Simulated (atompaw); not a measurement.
## PBEsol PAW (atompaw) dataset for Ge, scalar-relativistic all-electron reference.

Input for atompaw 4.2.0.5:

```
Ge 32
GGA-PBESOL scalarrelativistic loggrid 1500 logderivrange -3 5 201
4 4 3 0 0 0
4 1 1
0 0 0
c
c
c
v
c
c
v
c
2
1.90 1.70 1.45 1.30
y
-0.6
n
y
1.1
n
y
0.4
y
3
n
bloechl sinc
bessel
PWSCFOUT
UPFDX 0.0125d0 UPFXMIN -7.d0 UPFZMESH 32.d0
END
```

Command:

```bash
atompaw < Ge.input > Ge.log
```

Resulting log (summary file):

```
[... start of the log left out ...]
 Completed calculations for Ge (SC)

 Exchange-correlation type: GGA, Perdew-Burke-Ernzerhof modified (PBEsol)

 Radial integration grid is logarithmic
 r0 =   2.6318935E-04 h =   8.4220592E-03   n =      1500 rmax =   8.0000000E+01

 Scalar relativistic calculation

 SCatom converged in   1 iterations
   nz     =  32.00
   delta  =       4.097878092433E-17

 Valence Electron Orbital energies:
  n  l      occupancy      energy
   4  0      2.0000000E+00 -1.4621326E+00
   4  1      1.0000000E+00 -8.2736592E-01

 Total energy
   Total                    :    -4194.04033551830980
   Valence                  :     -160.12699499719639

 PAW parameters:
       lmax =            2
         rc =    1.9012227197117848
        irc =         1056
   rc_shape =    1.7040272649329051
    rc_vloc =    1.4520095610576165
    rc_core =    1.3014001959738069

iter nodes cp cpmin cpmax 999 1 3.9509758E+00 3.3074281E+00 1.0000000E+02
iter nodes del 999 1 -0.98008977260899088
bsolv iter cp 1000 3.7508901594349036
iter nodes cp cpmin cpmax 1000 1 3.7508902E+00 3.3074281E+00 1.0000000E+02
iter nodes del 1000 1 -1.1563329584129187
terminating projector 1000
```

The run stopped because the iteration for the Blöchl projector did not settle.

The run took about 4.6 s on one core of a shared server CPU.
